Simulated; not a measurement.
Reaction (hydrogenolysis of the Si–N bond): `C[Se][SiH2]N` + H₂ → `C[Se][SiH3]` + NH₃

Gas-phase electronic energies from the program, PBE0-D4/def2-TZVP geometries. CBS: MP2 limit from def2 TZ/QZ plus the TZ coupled-cluster correction, frozen cores. This one scheme is used for every species. Functionals use def2-TZVPP. For Se outer-core shells are correlated without core-valence functions, which leaves a few kJ/mol of doubt a bond. Scalar relativity is left out up to krypton. Each species was taken in one conformer, which may not be the lowest.

```json
{"level": "PBE", "ΔE (kJ/mol)": "27.5"}
{"level": "r2SCANh", "ΔE (kJ/mol)": "35.0"}
{"level": "SCS-MP2/def2-QZVPP", "ΔE (kJ/mol)": "36.4"}
{"level": "CCSD/CBS(def2)", "ΔE (kJ/mol)": "31.6"}
```

Problem. What does CCSD(T)/CBS give? (Estimate.)

Solution. The program gave: +34.8 kJ/mol. The listed levels differ from it by -7.3, 0.2, 1.6, -3.2 kJ/mol.

Problem. What do rigid-rotor, harmonic-oscillator terms from PBE0-D4/def2-TZVP frequencies (298.15 K, 1 bar) make of the CCSD(T)/CBS value? (Estimate.)

Solution. Computed: ΔZPE = +15.4 kJ/mol, ΔH = +47.0 kJ/mol, ΔS = 24 J/(mol·K), ΔG = +39.8 kJ/mol.

Largest T1 diagnostic among the species: 0.010.

In def2-TZVPP, CCSD(T) changes the Hartree–Fock value by +12.1 kJ/mol (the triples alone add +3.2 kJ/mol) and MP2 changes it by +20.2 kJ/mol. Leaving LDA and LC-ωPBE aside and taking each functional with its dispersion term where it has one, the values, not all of them listed here, spread over 7.2 kJ/mol, from B97M-V to r2SCAN-D4. LDA lies +9.9 kJ/mol from PBE without D4. The D4 term adds +8.6 kJ/mol with B3LYP and +4.7 kJ/mol with PBE0; it sums over pairs of atoms, weighted by their polarisabilities, and B3LYP, whose exchange is more repulsive, gets the larger term.

CCSD(T)/CBS has its own doubt, a few kJ/mol and more with outer-core shells, so smaller differences from it don't rank the levels.

B3LYP here is the variant with VWN-RPA as its local correlation; programs differ in this.

Wall times of runs on species here (2 to 11 atoms): LC-wPBE/def2-TZVPP single point (2 runs), 0.75 to 2.3 s each on 2 to 4 threads; r2SCAN-D4/def2-TZVPP single point (4 runs), 0.2 to 11 s each on 2 to 4 threads; CCSD(T)/def2-QZVPP single point (2 runs), 0.15 to 10 s each on 2 threads; PBE0-D4/def2-TZVP relaxation (4 runs), 0.15 to 36 s each on 2 to 4 threads; MP2/def2-QZVPP single point (2 runs), 28 to 42 s each on 2 to 4 threads; CCSD(T)/def2-TZVPP single point (4 runs), 0.1 s to 2.9 min each on 2 to 4 threads. They ran on AMD EPYC 7R13 or Arm Neoverse V2 (where recorded). Some hosts were shared, so the times are rough. The program was a development build.
